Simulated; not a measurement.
Reactions of `C[CH](C)[Ga]([CH](C)C)[CH](C)C`.

Gas-phase electronic energies from the program, PBE0-D4/def2-TZVP geometries. CCSD(T)/CBS adds triple-zeta CCSD(T) − MP2 to the extrapolated MP2 energy (def2 sets, frozen cores). This one scheme is used for every species. DFT in def2-TZVPP. def2 core potentials past Kr. For Ga, Ge, I outer-core shells are correlated without core-valence functions, which leaves a few kJ/mol of doubt a bond. Scalar relativity is left out up to krypton. One conformer a species, not always the lowest.

| reaction | ωB97M-V (eV) | RPA@PBE/def2-TZVPP (eV) | CCSD(T)/CBS(def2) (eV) |
| --- | --- | --- | --- |
| `C[CH](C)[Ga]([CH](C)C)[CH](C)C` + HI → `CC(C)I` + `C[CH](C)[GaH][CH](C)C` | 0.05 | 0.12 | 0.02 |
| `C[CH](C)[Ga]([CH](C)C)[CH](C)C` + `BN` → `BNC(C)C` + `C[CH](C)[GaH][CH](C)C` | 0.22 | 0.28 | 0.28 |
| `C[CH](C)[Ga]([CH](C)C)[CH](C)C` + `[OH][AlH][OH]` → `C[CH](C)[Ga]([OH])[CH](C)C` + `C[CH](C)[AlH][OH]` | 0.56 | 0.60 | 0.61 |
| `C[CH](C)[Ga]([CH](C)C)[CH](C)C` + `[OH][GeH2][F]` → `CC(C)[O][GeH2][F]` + `C[CH](C)[GaH][CH](C)C` | 0.33 | 0.39 | 0.41 |
| `C[CH](C)[Ga]([CH](C)C)[CH](C)C` + `CS(=O)(=O)O` → `C[CH](C)[Ga]([OH])[CH](C)C` + `CC(C)S(C)(=O)=O` | -1.08 | -1.07 | -1.14 |
| `C[CH](C)[Ga]([CH](C)C)[CH](C)C` + `BNC(C)C` → `BN(C(C)C)C(C)C` + `C[CH](C)[GaH][CH](C)C` | 0.30 | 0.33 | 0.35 |
| `C[CH](C)[Ga]([CH](C)C)[CH](C)C` + H₂O → `C[CH](C)[Ga]([OH])[CH](C)C` + `CCC` | -1.12 | -1.06 | -1.06 |

Largest T1 diagnostic: 0.015, for `CS(=O)(=O)O`.

Wall times of runs on species here (2 to 31 atoms): PBE0-D4/def2-TZVPP single point (16 runs), 0.2 to 14 s each on 2 to 11 threads, plus one NVIDIA H100 GPU for 5 of the runs; PBE0-D4/def2-TZVP vibrational analysis (11 runs), 0.8 s to 3.1 min each on 2 to 4 threads, plus one NVIDIA H100 GPU for one of the runs. They ran on various AMD EPYC, Arm Neoverse and Intel Xeon processors (where recorded). Some hosts and some GPUs were shared, and the program was a development build.
